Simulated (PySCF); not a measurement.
Telling isomers of C3H5F3O apart by NMR

PySCF 2.14 calculation with NMR shieldings at PBE0/pcSseg-1/GIAO, couplings computed with B3LYP/pcJ-1 (spin–dipole term left out of most H,H and C,H couplings) and geometry from GFN2-xTB; equivalent nuclei averaged, no relativistic terms, a single conformation, isolated molecule.

Referencing at the same level of theory: 1H (31.72 ppm) and 13C (186.93 ppm) against TMS. Multiplet labels drop J under 1 Hz and among equivalent protons, and merge close values. Unscaled 3J(H,H) run several per cent high. Splittings of carbon signals by F and P are missing where no couplings were computed. Where no couplings were computed, multiplicities follow the n + 1 count of equivalent neighbours, and m marks all less simple cases (inequivalent or close neighbours, rings, F or P nearby). One-bond C–F couplings are unscaled and too large by tens of Hz. Shifts are as computed. Against solution values, carbons near 30 ppm lie about +3 ppm off and those near 130 ppm about +5 ppm. Of 1211 compounds with measured shifts, 218 miss one by over three times the rms of a fit or turn the order of signals round; such compounds aren't used in these exercises. OH and NH positions are gas-phase values without hydrogen bonding to other molecules.

(1) Tabulate the signals of `C[C@H](F)OC(F)F`, `C[C@H](O)C(F)(F)F` and their relative energies.

(2) What is the quickest way to tell C[C@H](F)OC(F)F from C[C@H](O)C(F)(F)F?

Answers

(1) 
```tsv
SMILES	carbon types	δC	δH	E rel. (kcal/mol)
C[C@H](F)OC(F)F	2×CH 1×CH3	122.5, 110.3, 23.3	6.81 (m, 1H), 6.09 (m, 1H), 1.62 (m, 3H)	3.4
C[C@H](O)C(F)(F)F	1×C 1×CH 1×CH3	135.0, 73.0, 16.9	4.27 (qq, 1H), 1.55 (br s, 1H), 1.47 (dq, 3H)	0.0
```

Energies are electronic energies at PBE0/pcSseg-1 on these geometries, without zero-point or thermal terms, each for the one conformer computed, which needn't be the lowest.

(2) Both give the same number of carbon signals, but DEPT or the intensities differ. The first has an sp3 CH bonded to 2 F and O at 122.5 ppm, the second a CF3 carbon (C) at 135.0 ppm. In the proton spectra the most deshielded non-exchanging signals are 6.81 (m, 1H) and 4.27 (qq, J = 6.8, 5.8 Hz, 1H).

Wall-clock times with 12 atoms in the input: PBE0/pcSseg-1 NMR shielding (2 runs), 14 to 37 s each; B3LYP/pcJ-1 indirect spin-spin coupling, 62 s. They ran on one thread of AMD EPYC (where recorded). The times give a sense of scale, and aren't a controlled comparison. Some hosts were shared, so the times are rough.
